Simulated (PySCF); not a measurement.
## C₆H₈F₄: full NMR table

```
Formula                               : C6H8F4
SMILES                                : C/C(=C/CC(F)(F)F)CF
InChI                                 : InChI=1S/C6H8F4/c1-5(4-7)2-3-6(8,9)10/h2H,3-4H2,1H3/b5-2-
Point group of the computed structure : C1
Degrees of unsaturation               : 1
Carbon signals                        : 6
Proton signals                        : 4
```

Atom-mapped SMILES (the numbers label the heavy atoms): `[CH3:1]/[C:2](=[CH:3]/[CH2:4][C:5]([F:6])([F:7])[F:8])[CH2:9][F:10]`; H(Xn) means a hydrogen on atom n.

- structure optimised with GFN2-xTB
- shieldings: GIAO PBE0/pcSseg-1
- code: PySCF
- no solvent, equivalent nuclei averaged, one computed conformer, non-relativistic

References, each an isolated molecule treated in the same way: ¹H (σ = 31.72 ppm), ¹³C (σ = 186.93 ppm) vs TMS; CFCl3 for ¹⁹F (σ = 170.95 ppm).

| carbon | δC, type | δH (multiplicity) | HMBC from (2–3 bonds) | span of the C tensor (ppm) |
| --- | --- | --- | --- | --- |
| C1 | 26.7, CH3 | 1.95 (s) | H(C3), H(C9) | 45 |
| C2 | 146.8, C | – | H(C3), H(C9), H(C4), H(C1) | 226 |
| C3 | 129.9, CH | 5.99 (m) | H(C9), H(C4), H(C1) | 197 |
| C4 | 39.0, CH2 | 3.13 (m) | H(C3) | 40 |
| C5 | 135.3, C | – | H(C3), H(C4) | 8 |
| C9 | 85.4, CH2 | 5.21 (m) | H(C3), H(C1) | 83 |

Other nuclei:
```json
{"atoms": "F6/F7/F8", "nucleus": "¹⁹F", "environment": "fluorine of a CF3 group", "δ (ppm)": "-83.2", "σ (ppm)": "254.1"}
{"atoms": "F10", "nucleus": "¹⁹F", "environment": "fluorine on an sp3 carbon", "δ (ppm)": "-242.8", "σ (ppm)": "413.7"}
```

1. Carbon types of the structure: 2 × C, 1 × CH, 2 × CH2, 1 × CH3, which accounts for all hydrogens.
2. δC 146.8: fully substituted alkene carbon; the olefinic region.
3. δC 135.3: CF3 carbon; 3 electronegative neighbours deshield it.
4. δC 129.9: alkene CH; as expected for a trigonal carbon in a double bond.
5. δC 85.4: allylic sp3 CH2 bonded to F; pulled downfield by the heteroatom.
6. δC 26.7: allylic methyl carbon; aliphatic region, no heteroatom directly attached.

Splittings by ¹⁹F in the carbon and heteronuclear signals aren't shown, as no couplings were computed. Shifts are as computed. Against solution values, carbons near 30 ppm lie about +3 ppm off and those near 130 ppm about +5 ppm. Of 1211 compounds with measured shifts, 218 miss one by over three times the rms of a fit or turn the order of signals round; such compounds aren't used in these exercises. Unscaled 19F shifts against computed CFCl3 carry errors that often reach 10 to 50 ppm. Multiplicities follow the n + 1 count of equivalent neighbours, as no J values were calculated; m marks all less simple cases, F and P coupling included.

Cost: the PBE0/pcSseg-1 NMR shielding run behind this (18 atoms in its input) took 33 s of wall time on one thread (processor not recorded).
